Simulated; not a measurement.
Input (B3LYP-D3(BJ)/def2-TZVP):

Input:
```yaml
crystal:
  periodic: [false, false, false]
  atoms:
    - {symbol: Ca, position_ang: [0.00764842, 0.01194721, -0.00155780]}
    - {symbol: F, position_ang: [-0.20584010, 1.41255874, -1.24556911]}
    - {symbol: F, position_ang: [0.23248399, -1.40393019, 1.22529351]}
basis:
  gaussian:
    orbitals: def2-TZVP
hamiltonian:
  xc: b3lyp
  dispersion: d3bj
total_charge: -1
magnetization: {spin_polarized: true, initial_magnetization: 1}
relax: {f_tol: 0.002, max_steps: 150}
```

Output:

```
Functional definition: B3LYP
integrals: 0.03 GiB planned
697 factors; their error is unknown
mean field: 0.36 GiB planned
mean field evaluation 1: about -23878.5263 eV, gradient 1.1e1 eV
mean field evaluation 2: about -23878.2034 eV, gradient 1.6e1 eV
mean field evaluation 4: about -23878.8499 eV, gradient 3.5e-1 eV
mean field evaluation 8: about -23878.8967 eV, gradient 8.0e-2 eV
mean field evaluation 16: about -23878.8967 eV, gradient 3.8e-5 eV
mean field -23878.89674158 eV, -877.5332695556 hartree, gradient 3.8e-5 eV, S^2 0.750205; 0 other end points of the search recorded, 0 dependent functions left out
the calculation of the forces begins
reference -23878.89693419 eV, -877.5332766337 hartree; 20, 19 occupied and 78, 79 virtual orbitals, 697 factors
relax step   1: F+E_penalty+E_count = -23878.94173096 eV  Δ(F+E_penalty+E_count) = +0.000e0 eV  max|allowed force component| = 2.862e0 eV/Å  Δτ_max = 0.0000 Å  (28 SCF iters, accepted)
these checks for a lower state are left out or cut short: starts, cluster_reference, orbital_swaps, neighbouring_geometries, increment
integrals: 0.03 GiB planned
697 factors; their error is unknown
mean field: 0.36 GiB planned
mean field -23879.45578152 eV, -877.5538138945 hartree, gradient 8.0e-6 eV, S^2 0.750240; 0 other end points of the search recorded, 0 dependent functions left out
the calculation of the forces begins
reference -23879.45597738 eV, -877.5538210921 hartree; 20, 19 occupied and 78, 79 virtual orbitals, 697 factors
relax step   2: F+E_penalty+E_count = -23879.50009888 eV  Δ(F+E_penalty+E_count) = -5.584e-1 eV  max|allowed force component| = 8.095e-1 eV/Å  Δτ_max = 0.1201 Å  (31 SCF iters, accepted)
these checks for a lower state are left out or cut short: starts, cluster_reference, orbital_swaps, neighbouring_geometries, increment
integrals: 0.03 GiB planned
697 factors; their error is unknown
mean field: 0.35 GiB planned
mean field evaluation 32: about -23879.5291 eV, gradient 9.1e-6 eV
mean field -23879.52906953 eV, -877.5565071793 hartree, gradient 9.1e-6 eV, S^2 0.750256; 0 other end points of the search recorded, 0 dependent functions left out
the calculation of the forces begins
reference -23879.52926784 eV, -877.5565144667 hartree; 20, 19 occupied and 78, 79 virtual orbitals, 697 factors
relax step   3: F+E_penalty+E_count = -23879.57308593 eV  Δ(F+E_penalty+E_count) = -7.299e-2 eV  max|allowed force component| = 1.303e-1 eV/Å  Δτ_max = 0.0611 Å  (32 SCF iters, accepted)
these checks for a lower state are left out or cut short: starts, cluster_reference, orbital_swaps, neighbouring_geometries, increment
integrals: 0.03 GiB planned
697 factors; their error is unknown
mean field: 0.35 GiB planned
mean field -23879.53276341 eV, -877.5566429266 hartree, gradient 9.9e-6 eV, S^2 0.750257; 0 other end points of the search recorded, 0 dependent functions left out
the calculation of the forces begins
reference -23879.53296185 eV, -877.5566502192 hartree; 20, 19 occupied and 78, 79 virtual orbitals, 697 factors
relax step   4: F+E_penalty+E_count = -23879.57671935 eV  Δ(F+E_penalty+E_count) = -3.633e-3 eV  max|allowed force component| = 5.582e-2 eV/Å  Δτ_max = 0.0181 Å  (33 SCF iters, accepted)
these checks for a lower state are left out or cut short: starts, cluster_reference, orbital_swaps, neighbouring_geometries, increment
integrals: 0.03 GiB planned
697 factors; their error is unknown
mean field: 0.35 GiB planned
mean field -23879.57619353 eV, -877.5582389543 hartree, gradient 2.1e-5 eV, S^2 0.750181; 0 other end points of the search recorded, 0 dependent functions left out
the calculation of the forces begins
reference -23879.57640143 eV, -877.5582465944 hartree; 20, 19 occupied and 78, 79 virtual orbitals, 697 factors
relax step   5: F+E_penalty+E_count = -23879.62003946 eV  Δ(F+E_penalty+E_count) = -4.332e-2 eV  max|allowed force component| = 4.396e-1 eV/Å  Δτ_max = 0.2000 Å  (36 SCF iters, accepted)
these checks for a lower state are left out or cut short: starts, cluster_reference, orbital_swaps, neighbouring_geometries, increment
integrals: 0.03 GiB planned
697 factors; their error is unknown
mean field: 0.35 GiB planned
mean field -23879.70956702 eV, -877.5631403394 hartree, gradient 2.3e-5 eV, S^2 0.750097; 0 other end points of the search recorded, 0 dependent functions left out
the calculation of the forces begins
reference -23879.70978190 eV, -877.5631482362 hartree; 20, 19 occupied and 78, 79 virtual orbitals, 697 factors
relax step   6: F+E_penalty+E_count = -23879.75379898 eV  Δ(F+E_penalty+E_count) = -1.338e-1 eV  max|allowed force component| = 3.196e-1 eV/Å  Δτ_max = 0.2000 Å  (34 SCF iters, accepted)
these checks for a lower state are left out or cut short: starts, cluster_reference, orbital_swaps, neighbouring_geometries, increment
integrals: 0.03 GiB planned
697 factors; their error is unknown
mean field: 0.36 GiB planned
mean field evaluation 64: about -23879.7934 eV, gradient 2.2e-5 eV
mean field -23879.79336867 eV, -877.5662199934 hartree, gradient 1.9e-5 eV, S^2 0.750067; 0 other end points of the search recorded, 0 dependent functions left out
the calculation of the forces begins
reference -23879.79359094 eV, -877.5662281616 hartree; 20, 19 occupied and 78, 79 virtual orbitals, 697 factors
relax step   7: F+E_penalty+E_count = -23879.83825655 eV  Δ(F+E_penalty+E_count) = -8.446e-2 eV  max|allowed force component| = 2.971e-1 eV/Å  Δτ_max = 0.1951 Å  (33 SCF iters, accepted)
these checks for a lower state are left out or cut short: starts, cluster_reference, orbital_swaps, neighbouring_geometries, increment
integrals: 0.03 GiB planned
697 factors; their error is unknown
mean field: 0.36 GiB planned
mean field -23879.80506677 eV, -877.5666498904 hartree, gradient 2.6e-5 eV, S^2 0.750063; 0 other end points of the search recorded, 0 dependent functions left out
the calculation of the forces begins
reference -23879.80528954 eV, -877.5666580772 hartree; 20, 19 occupied and 78, 79 virtual orbitals, 697 factors
relax step   8: F+E_penalty+E_count = -23879.85022032 eV  Δ(F+E_penalty+E_count) = -1.196e-2 eV  max|allowed force component| = 1.376e-1 eV/Å  Δτ_max = 0.0431 Å  (29 SCF iters, accepted)
these checks for a lower state are left out or cut short: starts, cluster_reference, orbital_swaps, neighbouring_geometries, increment
integrals: 0.03 GiB planned
697 factors; their error is unknown
mean field: 0.36 GiB planned
mean field -23879.80752408 eV, -877.5667401952 hartree, gradient 2.3e-5 eV, S^2 0.750061; 0 other end points of the search recorded, 0 dependent functions left out
the calculation of the forces begins
reference -23879.80774707 eV, -877.5667483898 hartree; 20, 19 occupied and 78, 79 virtual orbitals, 697 factors
relax step   9: F+E_penalty+E_count = -23879.85286304 eV  Δ(F+E_penalty+E_count) = -2.643e-3 eV  max|allowed force component| = 5.811e-3 eV/Å  Δτ_max = 0.0274 Å  (30 SCF iters, accepted)
these checks for a lower state are left out or cut short: starts, cluster_reference, orbital_swaps, neighbouring_geometries, increment
integrals: 0.03 GiB planned
697 factors; their error is unknown
mean field: 0.36 GiB planned
mean field -23879.80752086 eV, -877.5667400768 hartree, gradient 2.8e-5 eV, S^2 0.750061; 0 other end points of the search recorded, 0 dependent functions left out
the calculation of the forces begins
reference -23879.80774385 eV, -877.5667482716 hartree; 20, 19 occupied and 78, 79 virtual orbitals, 697 factors
relax step  10: F+E_penalty+E_count = -23879.85286723 eV  Δ(F+E_penalty+E_count) = -4.191e-6 eV  max|allowed force component| = 1.005e-4 eV/Å  Δτ_max = 0.0011 Å  (22 SCF iters, accepted)
integrals: 0.03 GiB planned
697 factors; their error is unknown
mean field: 0.36 GiB planned
mean field evaluation 96: about -23879.7616 eV, gradient 1.7e-1 eV
mean field -23879.80752086 eV, -877.5667400768 hartree, gradient 2.8e-5 eV, S^2 0.750061; 1 other end points of the search recorded, 0 dependent functions left out
the calculation of the forces begins
reference -23879.80774385 eV, -877.5667482716 hartree; 20, 19 occupied and 78, 79 virtual orbitals, 697 factors
Total energy: -23879.85309022 eV, -877.5684147200 hartree
Atom 0 at    -0.285285     0.382916     0.473993 Å, force    -0.000051     0.000053     0.000100 eV/Å
Atom 1 at    -0.047609     1.151578    -1.417165 Å, force     0.000024    -0.000004    -0.000077 eV/Å
Atom 2 at     0.367186    -1.513919     0.921338 Å, force     0.000027    -0.000049    -0.000024 eV/Å
Dipole moment:     0.123248    -0.156204    -0.199910 e Å
```
